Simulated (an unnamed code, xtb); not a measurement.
## Relative energy of two structures of CH3PSi2

Structure X is a singlet given by its coordinates and structure Y is a singlet given by its coordinates. Both are isolated molecules in the gas phase, relaxed with PBE0-D3(BJ)/def2-SVP.

X (Å):

```csv
atom,x (Å),y (Å),z (Å)
C,-0.2603,-0.6107,0.4432
P,3.2126,-1.2679,-0.3191
Si,1.3544,-1.5395,0.6400
Si,3.0194,-2.9283,1.2255
H,-0.5854,-0.6763,-0.6068
H,-0.0925,0.4518,0.6795
H,-1.0479,-1.0109,1.0964
```

Close contacts (Å): C1–Si3 1.87, P2–Si3 2.11, P2–Si4 2.28, Si3–Si4 2.25, C1–H5 1.10, C1–H6 1.10, C1–H7 1.10.

Y (Å):

```yaml
atoms:
  - { symbol: C, position_ang: [0.2471, -1.7835, 0.1804] }
  - { symbol: P, position_ang: [2.4567, -0.3925, 1.8366] }
  - { symbol: Si, position_ang: [2.2210, -2.0484, 0.3852] }
  - { symbol: Si, position_ang: [0.6697, -0.0847, 0.7271] }
  - { symbol: H, position_ang: [-0.2231, -1.9949, -0.7910] }
  - { symbol: H, position_ang: [-0.1990, -2.3969, 0.9767] }
  - { symbol: H, position_ang: [0.3759, 1.0770, -0.1754] }
```

Close contacts (Å): C1–Si3 2.00, C1–Si4 1.83, P2–Si3 2.21, P2–Si4 2.13, Si3–Si4 2.53, C1–H5 1.10, C1–H6 1.10, Si4–H7 1.50.

Question: Estimate which is lower in electronic energy at CCSD(T)/def2-TZVP, and by roughly how much.

Answer: The CCSD(T)/def2-TZVP calculation puts structure X lower, by 0.071 eV.

Level by level:

```
               level              geometry  E(Y) − E(X) (eV)  departure from the last row (eV)  job, with rough time for the two
PBE0-D3(BJ)/def2-SVP  PBE0-D3(BJ)/def2-SVP              +0.134                            +0.064                optimisation, 46 s
        HF/def2-TZVP  PBE0-D3(BJ)/def2-SVP              +0.226                            +0.155           part of the CCSD(T) run
       MP2/def2-TZVP  PBE0-D3(BJ)/def2-SVP              +0.044                            −0.027           part of the CCSD(T) run
   CCSD(T)/def2-TZVP  PBE0-D3(BJ)/def2-SVP              +0.071                                                  single point, 36 s
```

The levels shown agree on the order. The largest departure from CCSD(T)/def2-TZVP is that of HF/def2-TZVP, 0.155 eV. Levels run at GFN2-xTB geometries aren't shown.

With harmonic frequencies from PBE0-D3(BJ)/def2-SVP (ideal gas, rigid rotor, one conformer each, 298.15 K, 1 atm): on the last row, ΔE + ΔZPE = −0.003 eV. A mode under 50 cm⁻¹ makes harmonic enthalpies and free energies unreliable, so none is given.

The T1 diagnostic of structure Y is large, so the coupled-cluster value is less sure. The correlated steps freeze 16 core orbitals. Codes used: unnamed code; the last row on 2 threads of Intel(R) Xeon(R) Platinum 8259CL CPU @ 2.50GHz (Skylake/Cascade Lake) on a shared host.

Cost: 12 timed runs behind this (inputs of 7 atoms), on 2 threads of Intel Xeon Platinum 8259CL (Skylake/Cascade Lake). The machines were shared with other jobs. The unnamed code was a development build.
